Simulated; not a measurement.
Reactions of C2H4Cl2 (`ClCCCl`).

Program: an electronic-structure code. Geometries: PBE0-D4/def2-TZVP. ΔE: electronic, gas phase. CBS: MP2 limit from def2 TZ/QZ plus the TZ coupled-cluster correction, frozen cores. This one scheme is used for every species. Functionals use def2-TZVPP. def2 core potentials past Kr. For Te outer-core shells are correlated without core-valence functions, which leaves a few kJ/mol of doubt a bond. One conformer a species, not always the lowest.

| reaction | HF/CBS(def2) (eV) | B2PLYP (eV) |
| --- | --- | --- |
| `ClCCCl` + H₂Te → `ClC[TeH]` + `CCl` | 0.28 | 0.20 |
| `ClCCCl` + `O[SiH3]` → `[SiH3]OCCCl` + HCl | 0.17 | 0.24 |
| `ClCCCl` + `C=CCl` → `Cl/C=C/CCl` + `CCl` | 0.02 | 0.00 |
| `ClCCCl` + `[SiH3][TeH]` → `[SiH3][Te]CCl` + `CCl` | 0.33 | 0.21 |
| `ClCCCl` + CH₃OH → `COCCCl` + HCl | 0.11 | 0.13 |

(1) Give the CCSD(T)/CBS values in the same order. (Estimate.)

Largest T1 diagnostic: 0.011, for `[SiH3][TeH]`.

## Answers

(1) The program gave: 0.17, 0.25, 0.02, 0.17, 0.14 eV.

Wall times of runs on species here: PBE0-D4/def2-TZVP vibrational analysis (9 runs), 1.5 s to 2.4 min each. They ran on 2 to 4 threads of Arm Neoverse V1 or Intel Xeon Platinum 8488C (where recorded). Some shared hosts; development build.
